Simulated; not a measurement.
C3H7NSe (`C=C([SeH])CN`), relaxed with RKS PBE0-D4/def2-TZVP from a PBE-D4/def2-SVP geometry. The force threshold is 0.005 eV/Å; the program also tests the step.

Total charge 0; spin multiplicity 1.

Start:

```xyz
12

C     0.963    0.873   -1.506
C     0.560    0.546   -0.260
Se    0.837    1.695    1.253
C    -0.078   -0.792    0.068
N    -1.201   -0.665    0.992
H     1.460    1.827   -1.733
H     0.816    0.165   -2.338
H    -0.210    0.893    1.976
H    -0.328   -1.290   -0.901
H     0.688   -1.427    0.566
H    -2.016   -0.245    0.527
H    -1.490   -1.580    1.356
```

How much energy does the relaxation release, and in how many steps? (An estimate is asked.)

Computed: 7.32 kJ/mol, in 10 steps, 1 of them rejected.

Which bonds change most? (An estimate is asked.)

The calculation gave: Se3–H8 from 1.504 to 1.472 Å; C1–C2 from 1.349 to 1.328 Å; C4–H9 from 1.117 to 1.100 Å; C4–H10 from 1.112 to 1.095 Å.

Give the relaxed structure. (An estimate is asked.)

The program gave:
```xyz
12

C     0.899    0.868   -1.478
C     0.564    0.518   -0.241
Se    0.937    1.657    1.240
C    -0.053   -0.812    0.085
N    -1.237   -0.675    0.914
H     1.359    1.821   -1.709
H     0.726    0.185   -2.303
H    -0.098    1.008    2.060
H    -0.230   -1.334   -0.866
H     0.677   -1.402    0.650
H    -1.999   -0.261    0.391
H    -1.546   -1.574    1.258
```

Wall-clock time of a run on this molecule (12 atoms): PBE0-D4/def2-TZVP relaxation, 57 s. It ran on 4 threads of Arm Neoverse V1. The host was shared, so the time is rough. The program was a development build.
